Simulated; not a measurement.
Gas-phase electronic energies from the program, PBE0-D4/def2-TZVP geometries. CCSD(T)/CBS is the MP2 limit (def2-TZVPP, def2-QZVPP) plus CCSD(T) − MP2 in def2-TZVPP, frozen cores. This one scheme is used for every species. DFT in def2-TZVPP. B3LYP here is the variant with VWN-RPA as its local correlation; programs differ in this. One conformer a species, not always the lowest.

Reaction (silylene formation by 1,1-elimination): `CB[SiH](O)Cl` → `CBCl` + `O[SiH]`

```
             level  ΔE (kJ/mol)  difference from CCSD(T)/CBS
            PBE-D4        168.8                         -1.1
            B2PLYP        158.5                        -11.4
               PBE        158.9                        -11.0
            r2SCAN        183.2                         13.3
              PBE0        173.0                          3.1
             B3LYP        148.6                        -21.3
SCS-MP2/def2-TZVPP        164.5                         -5.4
     HF/def2-QZVPP        160.1                         -9.8
SCS-MP2/def2-QZVPP        170.2                          0.3
      HF/CBS(def2)        160.1                         -9.8
       CCSD(T)/CBS        169.9                            0
```

Largest T1 diagnostic among the species: 0.016.

From PBE to PBE0 (25 % exact exchange), in def2-TZVPP and without D4, ΔE moves by +14.1 kJ/mol. The D4 term adds +15.8 kJ/mol with B3LYP and +8.8 kJ/mol with PBE0; it sums over pairs of atoms, weighted by their polarisabilities, and B3LYP, whose exchange is more repulsive, gets the larger term.

CCSD(T)/CBS has its own doubt, a few kJ/mol and more with outer-core shells, so smaller differences from it don't rank the levels.

Wall-clock times of runs on species here (4 to 11 atoms): PBE-D4/def2-TZVPP single point (3 runs), 0.4 to 2.8 s each on 2 to 4 threads; CCSD(T)/def2-QZVPP single point, 8.5 s on 4 threads; CCSD(T)/def2-TZVPP single point (3 runs), 1 s to 3 min each on 2 to 4 threads; PBE0-D4/def2-TZVP vibrational analysis (2 runs), 6 to 52 s each on 2 to 4 threads. They ran on Arm Neoverse V1 or Arm Neoverse V2 (where recorded). Some hosts were shared with other jobs. The program was a development build.
